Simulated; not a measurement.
`BS[SiH2]BC` + `[SiH3][SiH3]` → `BS[SiH2][SiH2][SiH3]` + `BC`  (formal exchange of groups at the Si–B bond)

Gas-phase electronic energies from the program, PBE0-D4/def2-TZVP geometries. CCSD(T)/CBS is the MP2 limit (def2-TZVPP, def2-QZVPP) plus CCSD(T) − MP2 in def2-TZVPP, frozen cores. This one scheme is used for every species. Functionals use def2-TZVPP. B3LYP here is the variant with VWN-RPA as its local correlation; programs differ in this. Each species was taken in one conformer, which may not be the lowest.

Problem. Is it downhill or uphill in electronic energy at CCSD(T)/CBS, and by how much? (An estimate is asked.)

Solution. The program gave: Downhill: ΔE = -25.4 kJ/mol.

Problem. What do these levels give: r2SCAN-D4, PBE0-D4, ωB97X-V, B2PLYP, PBE, B3LYP, MP2/def2-TZVPP, CCSD(T)/def2-TZVPP, HF/def2-QZVPP, SCS-MP2/def2-QZVPP, HF/CBS(def2), MP2/CBS(def2)? (Estimate.)

Solution. The calculation gave: r2SCAN-D4 -24.2, PBE0-D4 -27.3, ωB97X-V -24.5, B2PLYP -20.6, PBE -20.4, B3LYP -16.9, MP2/def2-TZVPP -26.0, CCSD(T)/def2-TZVPP -23.6, HF/def2-QZVPP -17.9, SCS-MP2/def2-QZVPP -24.0, HF/CBS(def2) -17.9, MP2/CBS(def2) -27.8 kJ/mol.

Largest T1 diagnostic among the species: 0.015.

In def2-TZVPP, CCSD(T) changes the Hartree–Fock value by −5.5 kJ/mol (the triples alone add −1.3 kJ/mol) and MP2 changes it by −8.0 kJ/mol. The D4 term adds −7.8 kJ/mol with B3LYP and −4.5 kJ/mol with PBE0; it sums over pairs of atoms, weighted by their polarisabilities, and B3LYP, whose exchange is more repulsive, gets the larger term.

Wall times of runs on species here (7 to 14 atoms): PBE0-D4/def2-TZVPP single point (4 runs), 1.3 to 6.5 s each on 2 to 4 threads; CCSD(T)/def2-QZVPP single point, 6.5 s on one NVIDIA H100 GPU, with 2 threads; PBE0-D4/def2-TZVP relaxation (4 runs), 6 s to 2 min each on 2 to 4 threads; CCSD(T)/def2-TZVPP single point (4 runs), 6.5 s to 9 min each on 2 to 4 threads. They ran on Arm Neoverse N1 or virtual AMD Turin (where recorded). Some hosts and some GPUs were shared, and the program was a development build.
